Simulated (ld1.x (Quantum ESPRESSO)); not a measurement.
## Ac, TM: configuration errors across variants

* Element: actinium (Ac)
* Generator: ld1.x (Quantum ESPRESSO) 7.5
* Type: norm-conserving Troullier–Martins (Kleinman–Bylander form)
* Functional: PBE
* Relativity: fully relativistic
* Frozen core: [Xe] 4f14 5d10
* Valence charge: 11
* Reference configuration: 5f0 6s2 6p6 6d1 7s0 7p0 (charge +2)
* Partial waves: 6p (bound): rc 2.85 bohr; 6d (bound): rc 4.20 bohr; 5f (bound, empty): rc 2.15 bohr; 6s (bound): rc 2.40 bohr
* Local potential: the s channel
* Core correction: a·sin(br)/r model core inside 1.15 bohr

Open shells are filled in proportion to 2j + 1 (rel_dist='average').

All-electron excitation energies from the reference (eV): (1) 5f0 6s2 6p6 6d1 7s1 7p0 -11.239; (2) 5f0 6s2 6p6 6d0 7s0 7p0 17.028; (3) 5f0 6s2 6p6 6d2 7s0 7p0 -9.926; (4) 5f0 6s2 6p6 6d1 7s0 7p2 -11.790.

Tests that are not counted but printed errors over 1 eV. “base”: 5f0 6s2 6p6 6d1 7s2 7p0 (pseudo-atom not self-consistent, printed error -812 eV); 5f1 6s2 6p6 6d0 7s2 7p0 (pseudo-atom not self-consistent, printed error -809 eV); 1 more. “wave 6p (bound): rc 2.85 bohr becomes 6p (bound): rc 1.92 bohr”: 5f0 6s2 6p6 6d1 7s2 7p0 (pseudo-atom not self-consistent, printed error -806 eV); 5f1 6s2 6p6 6d0 7s2 7p0 (pseudo-atom not self-consistent, printed error -745 eV); 1 more. “wave 6p (bound): rc 2.85 bohr becomes 6p (bound): rc 2.14 bohr”: 5f0 6s2 6p6 6d1 7s2 7p0 (pseudo-atom not self-consistent, printed error -761 eV); 5f0 6s2 6p5 6d1 7s2 7p0 (solver errors, printed error -48.0 eV); 1 more. “wave 6p (bound): rc 2.85 bohr becomes 6p (bound): rc 2.46 bohr”: 5f1 6s2 6p6 6d0 7s2 7p0 (pseudo-atom not self-consistent, printed error -764 eV); 5f0 6s2 6p6 6d1 7s2 7p0 (solver errors, printed error -750 eV); 1 more. “wave 6p (bound): rc 2.85 bohr becomes 6p (bound): rc 2.76 bohr”: 5f1 6s2 6p6 6d0 7s2 7p0 (pseudo-atom not self-consistent, printed error -812 eV); 5f0 6s2 6p6 6d1 7s2 7p0 (solver errors, printed error -740 eV); 1 more.

A true bound ghost makes a file unfit for plane-wave use even where its test errors are small: the radial tests pick states by their node count and pass the ghost by. Where a test does run into it, the solver fails or the error is huge.

Errors AE − PS in meV (a dash: test not solved or not reliable):

| change | (1) | (2) | (3) | (4) | bound ghosts |
| --- | --- | --- | --- | --- | --- |
| base | -10125 | +0.4 | +1.4 | +103 | s (extra level of the local part) |
| wave 6p (bound): rc 2.85 bohr becomes 6p (bound): rc 1.92 bohr | -10126 | -0.9 | +1.4 | +70 | s (extra level of the local part) |
| wave 6p (bound): rc 2.85 bohr becomes 6p (bound): rc 2.14 bohr | -10126 | -0.9 | +1.4 | +72 | s (extra level of the local part) |
| wave 6p (bound): rc 2.85 bohr becomes 6p (bound): rc 2.46 bohr | -10126 | -0.8 | +1.3 | +84 | s (extra level of the local part) |
| wave 6p (bound): rc 2.85 bohr becomes 6p (bound): rc 2.76 bohr | -10125 | 0.0 | +1.3 | +98 | s (extra level of the local part) |
| wave 6p (bound): rc 2.85 bohr becomes 6p (bound): rc 3.04 bohr | -10125 | +1.9 | +1.8 | +117 | s (extra level of the local part) |
| wave 6p (bound): rc 2.85 bohr becomes 6p (bound): rc 3.42 bohr | -10125 | +5.4 | +3.0 | +142 | s (extra level of the local part) |
| wave 6p (bound): rc 2.85 bohr becomes 6p (bound): rc 4.02 bohr | -10125 | +7.1 | +3.7 | +161 | s (extra level of the local part) |
| wave 6p (bound): rc 2.85 bohr becomes 6p (bound): rc 4.26 bohr | -10125 | +5.4 | +2.6 | +153 | s (extra level of the local part) |

Q: Give the same row for: wave 6p (bound): rc 2.85 bohr becomes 6p (bound): rc 3.68 bohr.

A: -10125, +6.9, +3.7, +155; bound ghosts: s (extra level of the local part). Not counted: 5f0 6s2 6p6 6d1 7s2 7p0 (solver errors, printed error -537 eV); 5f0 6s2 6p5 6d1 7s2 7p0 (solver errors, printed error -40.5 eV); 1 more.

Cost: 10 timed runs behind this took 5.5 to 17 s of wall time each (median 7.6 s), on one thread (processor not recorded).
